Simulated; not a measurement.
`C=N[BH][AlH][NH2]` + `O[SiH2][SiH3]` → `[NH2][AlH][O][SiH2][SiH3]` + `BN=C`  (cleavage of the Al–B bond)

Gas-phase electronic energies from the program, PBE0-D4/def2-TZVP geometries. CCSD(T)/CBS is the MP2 limit (def2-TZVPP, def2-QZVPP) plus CCSD(T) − MP2 in def2-TZVPP, frozen cores. Functionals use def2-TZVPP. One conformer a species, not always the lowest.

```
       level  ΔE (kJ/mol)
     ωB97M-V       -182.1
HF/CBS(def2)       -209.1
```

What does CCSD(T)/CBS give? (Best estimate.)

The program gave: -179.4 kJ/mol. The listed levels differ from it by -2.7, -29.7 kJ/mol.

Largest T1 diagnostic among the species: 0.017.

In def2-TZVPP, CCSD(T) changes the Hartree–Fock value by +27.3 kJ/mol (the triples alone add +5.0 kJ/mol) and MP2 changes it by +20.3 kJ/mol. From PBE to PBE0 (25 % exact exchange), in def2-TZVPP and without D4, ΔE moves by −11.9 kJ/mol. The D4 term adds −3.9 kJ/mol with B3LYP and −2.4 kJ/mol with PBE0; it sums over pairs of atoms, weighted by their polarisabilities, and B3LYP, whose exchange is more repulsive, gets the larger term.

B3LYP here is the variant with VWN-RPA as its local correlation; programs differ in this.

CCSD(T)/CBS has its own doubt, a few kJ/mol and more with outer-core shells, so smaller differences from it don't rank the levels.

Wall-clock times of runs on species here (7 to 13 atoms): PBE0-D4/def2-TZVPP single point (4 runs), 1.2 to 4.5 s each; PBE0-D4/def2-TZVP vibrational analysis (3 runs), 40 s to 1.9 min each. They ran on 2 to 4 threads of AMD EPYC 7R13 or Arm Neoverse V1 (where recorded). Some hosts were shared with other jobs. The program was a development build.
